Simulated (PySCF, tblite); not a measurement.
Isomers of C3H6NSi (doublet state). Computed values, GFN2-xTB/tblite, gas phase, harmonic and unscaled. The method is semi-empirical: single wavenumbers can be off by several per cent or more. Modes of hydrogen on silicon can be 10 to 20 % off. One conformer each. Open shells enter through the occupations alone, without spin polarisation, and single modes of such species can be off by tens of per cent.

Electronic energies: B3LYP/pcH-1 single points on the GFN2-xTB geometries (PySCF, gas phase).

| SMILES | electronic energy, lowest = 0 (kcal/mol) |
| --- | --- |
| [CH]1C=NC[SiH2]1 | 2.7 |
| [CH]1N=CC[SiH2]1 | 0.0 |
| [C]1=NC[SiH2]C1 | 15.2 |
| C1=NC[SiH]C1 | 3.7 |
| [SiH2]C[C@H]1C=N1 | 45.4 |

Q: How do GFN2-xTB zero-point energies change the relative energies?

A: 
```
           SMILES  ZPE (kcal/mol)  of it from modes above 1550 cm⁻¹  electronic (kcal/mol)  with ZPE, lowest = 0 (kcal/mol)  lowest mode (cm⁻¹)  rings
 [CH]1N=CC[SiH2]1            48.6                              23.7                    0.0                              0.0                 142      1
 [CH]1C=NC[SiH2]1            48.7                              23.6                    2.7                              2.8                 172      1
     C1=NC[SiH]C1            51.4                              26.9                    3.7                              6.4                  78      1
  [C]1=NC[SiH2]C1            48.8                              26.2                   15.2                             15.5                 119      1
[SiH2]C[C@H]1C=N1            48.6                              26.5                   45.4                             45.3                  59      1
```

The zero-point energies span 2.8 kcal/mol, from `[SiH2]C[C@H]1C=N1` to `C1=NC[SiH]C1`. The order is unchanged.

Q: And how do the electronic energies of GFN2-xTB itself compare?

A: `[CH]1N=CC[SiH2]1` 0.0; `[CH]1C=NC[SiH2]1` 1.9; `C1=NC[SiH]C1` 5.4; `[C]1=NC[SiH2]C1` 18.7; `[SiH2]C[C@H]1C=N1` 43.6 kcal/mol, lowest = 0. Against the energies above, taken from the same isomer `[CH]1N=CC[SiH2]1`, the largest difference is 3.5 kcal/mol.

Q: What do entropy and thermal enthalpy add at 298.15 K and 1 bar (rigid rotor, harmonic oscillator, one conformer each)?

A: 
```
           SMILES  point group  symmetry number  S (cal/(mol K))  H − H(0) (kcal/mol)  ZPE + H − H(0) − TS (kcal/mol)
 [CH]1N=CC[SiH2]1           C1                1             75.0                 4.10                            30.3
 [CH]1C=NC[SiH2]1           C1                1             74.6                 4.06                            30.5
     C1=NC[SiH]C1           C1                1             75.4                 4.00                            32.9
  [C]1=NC[SiH2]C1           Cs                1             75.8                 4.19                            30.4
[SiH2]C[C@H]1C=N1           C1                1             81.7                 4.77                            29.0
```

S holds R ln(2S + 1) for the spin.

Wall time of the runs with 11 atoms in the input: PySCF (5 runs), 28 to 31 s each. They ran on one thread of Arm Neoverse V1 or Arm Neoverse V2. Each time covers all that its run computed. The hosts were shared with other jobs, which can slow a run.
